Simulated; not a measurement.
Calculated with an electronic-structure code (gas phase, PBE0-D4/def2-TZVP geometries, no zero-point term in ΔE). CCSD(T)/CBS adds triple-zeta CCSD(T) − MP2 to the extrapolated MP2 energy (def2 sets, frozen cores). This one scheme is used for every species. Functionals use def2-TZVPP. B3LYP here is the variant with VWN-RPA as its local correlation; programs differ in this. One conformer a species, not always the lowest.

`CC#C[SiH2]Cl` + `CO[SiH2]N` → `CO[SiH2]N[SiH2]Cl` + `C#CC`  (ligand exchange at the Si–C bond)

Question: Is it downhill or uphill in electronic energy at CCSD(T)/CBS, and by how much? (An estimate is asked.)

Answer: Computed: Downhill: ΔE = -0.32 eV.

Question: What do these levels give: PBE-D4, r2SCAN-D4, PBE0-D4, B3LYP-D4, B2PLYP, PBE, B3LYP, HF/def2-TZVPP, CCSD(T)/def2-TZVPP, SCS-MP2/def2-QZVPP, HF/CBS(def2), MP2/CBS(def2)? (An estimate is asked.)

Answer: Computed: PBE-D4 -0.24, r2SCAN-D4 -0.26, PBE0-D4 -0.28, B3LYP-D4 -0.32, B2PLYP -0.26, PBE -0.18, B3LYP -0.22, HF/def2-TZVPP -0.30, CCSD(T)/def2-TZVPP -0.32, SCS-MP2/def2-QZVPP -0.30, HF/CBS(def2) -0.31, MP2/CBS(def2) -0.30 eV.

Largest T1 diagnostic among the species: 0.011.

The D4 term adds −0.10 eV with B3LYP and −0.06 eV with PBE0; it sums over pairs of atoms, weighted by their polarisabilities, and B3LYP, whose exchange is more repulsive, gets the larger term. From PBE to PBE0 (25 % exact exchange), in def2-TZVPP and without D4, ΔE moves by −0.04 eV.

Wall-clock times of runs on species here (7 to 14 atoms): PBE-D4/def2-TZVPP single point (4 runs), 0.7 to 3.6 s each on 2 to 4 threads, plus one NVIDIA H100 GPU for one of the runs; PBE0-D4/def2-TZVP relaxation (4 runs), 4.9 s to 2 min each on 2 to 4 threads, plus one NVIDIA H100 GPU for 2 of the runs. They ran on AMD EPYC 7R13 or Arm Neoverse V1. The hosts and some GPUs were shared with other jobs. The program was a development build.
